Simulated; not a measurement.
A set of 12 reactions (ligand exchange), with CCSD(T)/CBS values in kJ/mol:

```json
{"reaction": "`[SiH3]C#[C][GeH3]` + `C=N[SiH2]N` → `C=N[SiH2]N[SiH3]` + `C#[C][GeH3]`", "ΔE": "-17.9"}
{"reaction": "`C[CH2][AlH][TeH]` + HI → `C[CH2][AlH][I]` + H₂Te", "ΔE": "-34.6"}
{"reaction": "`CB[SiH](O)Cl` + H₂S → `CB[SiH](O)S` + HCl", "ΔE": "48.0"}
{"reaction": "`[OH][GeH]([F])[GeH3]` + H–F → `[F][GeH]([F])[GeH3]` + H₂O", "ΔE": "-26.1"}
{"reaction": "`[F][AlH][CH2][SiH3]` + HCl → `[SiH3][CH2][AlH][Cl]` + H–F", "ΔE": "18.2"}
{"reaction": "`BOC(C)=O` + `NCS` → `BNCS` + `CC(=O)O`", "ΔE": "-49.5"}
{"reaction": "`OB(O)[O][GeH3]` + `CNC` → `C[N](C)[GeH3]` + `OB(O)O`", "ΔE": "27.8"}
{"reaction": "`[OH][Sc]([OH])[OH]` + `O[SiH3]` → `[OH][Sc]([OH])[O][SiH3]` + H₂O", "ΔE": "-34.6"}
{"reaction": "`[SiH3][SiH2]CCl` + CH₃NH₂ → `CN[SiH2][SiH3]` + `CCl`", "ΔE": "-49.7"}
{"reaction": "`[SiH3][SiH2]BS` + `CBO` → `CBO[SiH2][SiH3]` + `BS`", "ΔE": "-74.5"}
{"reaction": "`C[SiH](O)[SiH](O)O` + CH₃NH₂ → `CN[SiH](C)O` + `O[SiH2]O`", "ΔE": "-90.0"}
{"reaction": "`O[SiH2][SiH2]O` + HBr → `O[SiH2][SiH2]Br` + H₂O", "ΔE": "-21.0"}
```

Program: an electronic-structure code. Geometries: PBE0-D4/def2-TZVP. ΔE: electronic, gas phase. CCSD(T)/CBS is the MP2 limit (def2-TZVPP, def2-QZVPP) plus CCSD(T) − MP2 in def2-TZVPP, frozen cores. This one scheme is used for every species. Functionals use def2-TZVPP. B3LYP here is the variant with VWN-RPA as its local correlation; programs differ in this. Elements past krypton have def2 core potentials. For Br, Ge, I, Sc, Te outer-core shells are correlated without core-valence functions, which leaves a few kJ/mol of doubt a bond. Scalar relativity is left out up to krypton. One conformer a species, not always the lowest. Close contacts that the SMILES don't draw, and that count in the energies: S···B 2.13 Å in `CB[SiH](O)S`.

(1) Give the mean, mean absolute and largest difference (level minus CCSD(T)/CBS, kJ/mol) for: PBE-D4, ωB97X-V, ωB97M-V, PBE, r2SCAN, PBE0, B3LYP, MP2/def2-TZVPP, SCS-MP2/def2-TZVPP, CCSD(T)/def2-TZVPP, HF/def2-QZVPP, SCS-MP2/def2-QZVPP, HF/CBS(def2), MP2/CBS(def2). (Best estimate.)

The largest T1 diagnostic in the set is 0.016, for `[OH][Sc]([OH])[OH]` (customary mark 0.02).

CCSD(T)/CBS is a level of theory with its own doubt, and the functionals carry their triple-zeta basis error, so these figures describe this set and don't rank the functionals.

Answers

(1) Computed: 
| level | mean | mean absolute | largest |
| --- | --- | --- | --- |
| PBE-D4 | 2.0 | 9.5 | -25.0 |
| ωB97X-V | 1.8 | 3.8 | 7.6 |
| ωB97M-V | 0.1 | 3.2 | 7.8 |
| PBE | 3.4 | 9.8 | 23.7 |
| r2SCAN | 1.1 | 5.2 | -9.0 |
| PBE0 | 2.1 | 6.2 | 16.0 |
| B3LYP | 3.6 | 6.6 | 11.6 |
| MP2/def2-TZVPP | -1.6 | 3.2 | -9.7 |
| SCS-MP2/def2-TZVPP | 0.0 | 3.8 | -8.7 |
| CCSD(T)/def2-TZVPP | 1.1 | 1.8 | 7.6 |
| HF/def2-QZVPP | 2.7 | 16.4 | 62.0 |
| SCS-MP2/def2-QZVPP | -0.6 | 3.7 | -9.8 |
| HF/CBS(def2) | 2.7 | 16.6 | 62.1 |
| MP2/CBS(def2) | -2.7 | 3.4 | -8.0 |

Wall-clock times of runs on species here (2 to 14 atoms): PBE-D4/def2-TZVPP single point (43 runs), 0.2 to 7 s each on 2 to 4 threads, plus one NVIDIA H100 GPU for one of the runs; B97M-V/def2-TZVPP single point (35 runs), 0.45 to 16 s each on 2 to 4 threads; wB97X-V/def2-TZVPP single point (43 runs), 0.4 to 20 s each on 2 to 4 threads, plus one NVIDIA H100 GPU for one of the runs; wB97M-V/def2-TZVPP single point (43 runs), 0.55 to 27 s each on 2 to 4 threads, plus one NVIDIA H100 GPU for one of the runs; PBE0-D4/def2-TZVP relaxation (43 runs), 0.6 s to 3.9 min each on 2 to 4 threads, plus one NVIDIA H100 GPU for 2 of the runs; PBE0-D4/def2-TZVP vibrational analysis (35 runs), 0.8 s to 5.2 min each on 2 to 4 threads, plus one NVIDIA H100 GPU for one of the runs. They ran on various AMD EPYC, Arm Neoverse and Intel Xeon processors (where recorded). Some hosts and some GPUs were shared, so the times are rough. The program was a development build.
